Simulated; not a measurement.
Reactions of `CC(C)(C)[CH2][Ga]([F])[F]`.

Isolated molecules relaxed with PBE0-D4/def2-TZVP; ΔE leaves out vibrations. CBS: MP2 limit from def2 TZ/QZ plus the TZ coupled-cluster correction, frozen cores. This one scheme is used for every species. For Ga outer-core shells are correlated without core-valence functions, which leaves a few kJ/mol of doubt a bond. Scalar relativity is left out up to krypton. Each species was taken in one conformer, which may not be the lowest.

(1) Order these by ΔE at CCSD(T)/CBS, lowest first. (Estimate.)
A. `CC(C)(C)[CH2][Ga]([F])[F]` + H₂O → `CC(C)(C)CO` + `[F][GaH][F]`
B. `CC(C)(C)[CH2][Ga]([F])[F]` + `O[Si]O` → `CC(C)(C)O[Si]O` + `[CH3][Ga]([F])[F]`
C. `CC(C)(C)[CH2][Ga]([F])[F]` + H₂ → `[F][GaH][F]` + `CC(C)(C)C`
D. `CC(C)(C)[CH2][Ga]([F])[F]` + `N=C=O` → `O=C=[N][Ga]([F])[F]` + `CC(C)(C)C`

Largest T1 diagnostic: 0.018, for `N=C=O`.

Results:

(1) D (-0.54 eV), C (-0.13 eV), B (+0.33 eV), A (+0.99 eV).

Wall-clock times of runs on species here: PBE0-D4/def2-TZVP relaxation (11 runs), 0.15 to 43 s each. They ran on 2 to 4 threads of AMD EPYC 7R13 or Arm Neoverse V2 (where recorded), plus one NVIDIA H100 GPU for 4 of the runs. Some shared hosts and GPUs; development build.
